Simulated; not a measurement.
Consider the ligand exchange at the Si–N bond: `[SiH3][N]([SiH3])[AlH][Cl]` + `NC[SiH2]S` → `NC[SiH2]S[SiH3]` + `[SiH3][NH][AlH][Cl]`.

Gas-phase electronic energies from the program, PBE0-D4/def2-TZVP geometries. CBS: MP2 limit from def2 TZ/QZ plus the TZ coupled-cluster correction, frozen cores. DFT in def2-TZVPP. Each species was taken in one conformer, which may not be the lowest.

`[SiH3][N]([SiH3])[AlH][Cl]`:

Cartesian coordinates in Å:
```
Si -1.281 -0.905 -0.468
N 0.144 0.007 -0.045
Si -0.007 1.179 1.228
Al 1.696 -0.244 -0.880
Cl 1.693 -1.697 -2.389
H -2.385 -0.447 0.420
H -1.675 -0.673 -1.881
H -1.074 -2.361 -0.263
H -1.013 2.220 0.889
H 1.318 1.830 1.417
H -0.418 0.539 2.506
H 3.001 0.551 -0.535
```

`NC[SiH2]S`:

```xyz
11

N     0.029   -0.664    1.696
C    -0.564   -0.448    0.381
Si    0.396    0.917   -0.485
S    -0.239    1.195   -2.512
H    -0.522   -1.305    2.252
H     0.958   -1.056    1.616
H    -1.589   -0.084    0.505
H    -0.629   -1.341   -0.261
H     1.846    0.582   -0.433
H     0.166    2.230    0.161
H     0.148   -0.025   -2.920
```

`NC[SiH2]S[SiH3]`:

```xyz
14

N     1.751   -1.661    0.000
C     1.586   -0.214    0.126
Si    0.093    0.304    1.153
S    -1.678   -0.620    0.365
Si   -2.097    0.842   -1.133
H     1.910   -2.084    0.906
H     0.904   -2.078   -0.370
H     2.494    0.212    0.567
H     1.514    0.224   -0.874
H    -0.101    1.783    1.190
H     0.228   -0.222    2.538
H    -3.103    0.248   -2.045
H    -0.867    1.180   -1.897
H    -2.635    2.086   -0.527
```

`[SiH3][NH][AlH][Cl]`:

```xyz
9

Si    1.037   -0.946   -0.243
N    -0.505   -0.341    0.261
Al   -1.200    1.287    0.247
Cl   -0.048    2.871   -0.491
H     1.767   -1.584    0.888
H     0.897   -1.972   -1.313
H     1.830    0.196   -0.758
H    -1.122   -1.054    0.632
H    -2.656    1.545    0.778
```

```tsv
species	PBE energy (Eh)
`[SiH3][N]([SiH3])[AlH][Cl]`	-1340.06709
`NC[SiH2]S`	-784.38568
`NC[SiH2]S[SiH3]`	-1074.95611
`[SiH3][NH][AlH][Cl]`	-1049.50404
```

(1) Work out ΔE.

Largest T1 diagnostic among the species: 0.011.

## Answers

(1) ΔE = (-1074.95611) + (-1049.50404) − (-1340.06709) − (-784.38568) = -0.00738 Eh = -0.20 eV. CCSD(T)/CBS gives -0.07 eV.

From PBE to PBE0 (25 % exact exchange), in def2-TZVPP and without D4, ΔE moves by +0.04 eV. In def2-TZVPP, CCSD(T) changes the Hartree–Fock value by −0.04 eV (the triples alone add −0.02 eV) and MP2 changes it by −0.07 eV.

Wall-clock times of runs on species here (9 to 14 atoms): PBE0-D4/def2-TZVPP single point (4 runs), 1.9 to 9.5 s each on 2 to 4 threads, plus one NVIDIA H100 GPU for 2 of the runs; PBE0-D4/def2-TZVP relaxation (4 runs), 27 to 67 s each on 2 to 4 threads, plus one NVIDIA H100 GPU for 2 of the runs; CCSD(T)/def2-TZVPP single point (4 runs), 7 s to 2.1 min each on 2 to 4 threads, plus one NVIDIA H100 GPU for 2 of the runs; PBE0-D4/def2-TZVP vibrational analysis (2 runs), 1.8 to 3.2 min each on 2 threads, plus one NVIDIA H100 GPU for one of the runs. They ran on AMD EPYC 7R13 or Arm Neoverse V1. The hosts and some GPUs were shared with other jobs. The program was a development build.
